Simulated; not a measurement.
Question: All-electron atom: Ds I in [Rn] 5f11.5 6d9 7s1 7p2.5 (fractional occupations, a model configuration). All-electron calculation, Dirac Kohn-Sham, PBE, spin-unpolarised, spherical densities, finite nucleus; open shells fill j = l - 1/2 first; Fermi nuclear charge, rms radius 6.05 fm (estimated from 0.836 A^(1/3) + 0.57 fm). Program: a radial shooting solver on a logarithmic mesh with Libxc functionals. Some entries of the table are withheld. Estimate them.

| orbital | occ. | eigenvalue (hartree) | <r> (bohr) | r(max) (bohr) |
|---|---|---|---|---|
| 1s1/2 | 2 | -6696.400 | 0.01017 | 0.005544 |
| 2s1/2 | 2 | -1348.983 | 0.04172 | 0.03588 |
| 2p1/2 | 2 | -1313.779 | 0.03253 | 0.02368 |
| 2p3/2 | 4 | -954.2336 | 0.04556 | 0.03533 |
| 3s1/2 | 2 | -360.0993 | (1) | 0.1030 |
| 3p1/2 | 2 | -342.8176 | 0.1021 | 0.09384 |
| 3p3/2 | 4 | -256.2808 | 0.1253 | 0.1165 |
| 3d3/2 | 4 | -229.0166 | 0.1069 | (2) |
| 3d5/2 | 6 | -213.8850 | 0.1133 | (3) |
| 4s1/2 | 2 | -102.2800 | 0.2368 | 0.2282 |
| 4p1/2 | 2 | -93.85245 | 0.2323 | 0.2225 |
| 4p3/2 | 4 | -69.37955 | 0.2749 | 0.2640 |
| 4d3/2 | 4 | -56.20433 | 0.2666 | 0.2500 |
| 4d5/2 | 6 | -52.17243 | 0.2780 | 0.2608 |
| 4f5/2 | 6 | -34.87129 | 0.2575 | 0.2138 |
| 4f7/2 | 8 | -33.69383 | 0.2629 | 0.2184 |
| 5s1/2 | 2 | -26.55858 | 0.4699 | 0.4558 |
| 5p1/2 | 2 | -22.82666 | 0.4781 | 0.4605 |
| 5p3/2 | 4 | -15.89379 | 0.5615 | 0.5387 |
| 5d3/2 | 4 | -10.42404 | 0.5950 | 0.5580 |
| 5d5/2 | 6 | -9.41990 | 0.6200 | 0.5802 |
| 6s1/2 | 2 | -4.96772 | 0.9571 | (4) |
| 6p1/2 | 2 | -3.62542 | 1.021 | (5) |
| 5f5/2 | 6 | -2.99059 | 0.7217 | 0.6274 |
| 5f7/2 | 5.5 | -2.78050 | 0.7377 | 0.6395 |
| 6p3/2 | 4 | -2.14602 | 1.242 | (6) |
| 6d3/2 | 4 | -0.59184 | 1.605 | 1.349 |
| 6d5/2 | 5 | -0.46698 | 1.721 | 1.425 |
| 7s1/2 | 1 | -0.45712 | 2.381 | 2.062 |
| 7p1/2 | 2 | -0.18877 | 3.002 | 2.439 |
| 7p3/2 | 0.5 | -0.07765 | 4.264 | 3.304 |

Answer: 
(1) 3s1/2 <r> (bohr): 0.1103
(2) 3d3/2 r(max) (bohr): 0.08817
(3) 3d5/2 r(max) (bohr): 0.09376
(4) 6s1/2 r(max) (bohr): 0.9029
(5) 6p1/2 r(max) (bohr): 0.9484
(6) 6p3/2 r(max) (bohr): 1.133

The calculation behind this took 0.25 s of wall time on one thread (processor not recorded).
